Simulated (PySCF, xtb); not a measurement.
CH5Ge2N, SMILES [CH]1[GeH2][GeH2][N]=1.

Harmonic wavenumbers (cm⁻¹) from GFN2-xTB run with xtb 6.7.1 at its own minimum, in rising order: 45, 151, 188, 219, 325, 361, 413, 455, 538, 603, 640, 786, 803, 844, 1159, 1564, 1665, 1718, 1749, 1840, 2976.

Task: What does B3LYP-D3(BJ)/def2-SVP (PySCF 2.14.0) give at its own minimum? (Estimate from the structure and the level; the computed values follow.)

Result: 189, 249, 326, 351, 476, 519, 531, 586, 619, 682, 711, 867, 872, 879, 1259, 1620, 2070, 2089, 2100, 2117, 3015. Paired by order, the mean absolute difference is 147 cm⁻¹ and the zero-point energies are 27.2 and 31.6 kcal/mol.
